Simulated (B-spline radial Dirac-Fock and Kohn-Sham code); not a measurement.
# Bk⁵⁺: non-radiative channels of the 3d5/2 vacancy

System: Bk⁵⁺, 1s2 2s2 2p6 3s2 3p6 3d10 4s2 4p6 4d10 4f14 5s2 5p6 5d10 5f6 6s2 6p6.

The computed values come from a B-spline atomic structure program: independent-particle rates on relativistic LDA orbitals of the hole state (multipoles up to L = 3, Coulomb Auger matrix elements, transition energies from Dirac-Fock). Kinetic energies are configuration averages from the vacuum level; the two-hole energies are estimated from single-hole states.

| transition | kinetic energy (eV) | width (meV) | share (%) |
| --- | --- | --- | --- |
| M5-N1N5 | 1353.5 | 125 | 3.1 |
| M5-N2N5 | 1538.6 | 126 | 3.1 |
| M5-N3N5 | 1858.1 | 178 | 4.4 |
| M5-N4N5 | 2148.9 | 260 | 6.4 |
| M5-N5N5 | 2206.7 | 284 | 7.0 |
| M5-N4N7 | 2553.1 | 160 | 4.0 |
| M5-N5N6 | 2595.4 | 249 | 6.2 |
| M5-N5N7 | 2613.0 | 405 | 10.0 |
| M5-N6N7 | 2998.8 | 723 | 17.9 |
| M5-N7N7 | 3015.0 | 493 | 12.2 |

The listed channels hold 74 % of the non-radiative rate. Summed by principal shells, of 4.04 eV in all: MNN 80.9 %, MNO 17.2 %, MOO 1.0 %, MNP 0.8 %.
